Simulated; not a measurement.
Input:

Input:
```yaml
crystal:
  periodic: [false, false, false]
  atoms:
    - {symbol: Cd, position_ang: [-0.00000000, -0.00000000, -1.36031263]}
    - {symbol: I, position_ang: [0.00000000, 0.00000000, 1.23198125]}
basis:
  gaussian:
    orbitals: def2-TZVPD
hamiltonian:
  xc: {name: B2PLYP}
total_charge: 1
magnetization: {spin_polarized: true, initial_magnetization: 2}
correlation: {electrons: outside_noble_gas}
```

Predict the final energy.

-464.68916 Eh (B2PLYP/def2-TZVPD, unrestricted) for the triplet of CdI⁺, an excited state; the ion's ground state is a closed-shell singlet. The basis has 99 functions.
